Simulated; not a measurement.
Results of a calculation; reference values are marked as such.
All-electron atom: Th+ in [Rn] 6d1 7s2 (the NIST ground configuration). Level of theory: scalar-relativistic Kohn-Sham, OLYP, spin-unpolarised, spherical densities, point nucleus (a radial shooting solver on a logarithmic mesh with Libxc functionals).

Normalised radial functions P(r) = r R(r), r in bohr:

r	5p	6p
0.002419	0.0196	0.0081
0.003358	0.0328	0.0135
0.004662	0.0543	0.0224
0.006472	0.0882	0.0364
0.008913	0.1378	0.0569
0.01237	0.2082	0.0859
0.01718	0.2933	0.1210
0.02384	0.3700	0.1526
0.0331	0.3852	0.1586
0.04558	0.2672	0.1094
0.06327	-0.0334	-0.0152
0.08784	-0.4083	-0.1693
0.1219	-0.5264	-0.2146
0.1679	-0.1014	-0.0336
0.2331	0.6067	0.2553
0.3236	0.6818	0.2558
0.4492	-0.2497	-0.1614
0.6186	-1.2120	-0.4705
0.8588	-1.2450	-0.1484
1.192	-0.6142	0.5449
1.655	-0.1519	0.8789
2.279	-0.0179	0.6573
3.164	-0.0007	0.2730
4.392	0.0000	0.0614
6.097	0.0000	0.0064
8.396	0.0000	0.0003
11.65	0.0000	0.0000
16.18	0.0000	0.0000

5p: eigenvalue -198.76 eV, 3 radial nodes at r = 0.0614, 0.176, 0.419 bohr, <r> = 0.784 bohr, 90 % of the charge inside 1.12 bohr. 6p: eigenvalue -30.654 eV, 4 radial nodes at r = 0.0612, 0.174, 0.403, 0.924 bohr, <r> = 1.85 bohr, 90 % of the charge inside 2.66 bohr.

Run time: the run behind this took 0.2 s of wall time on one thread (processor not recorded).
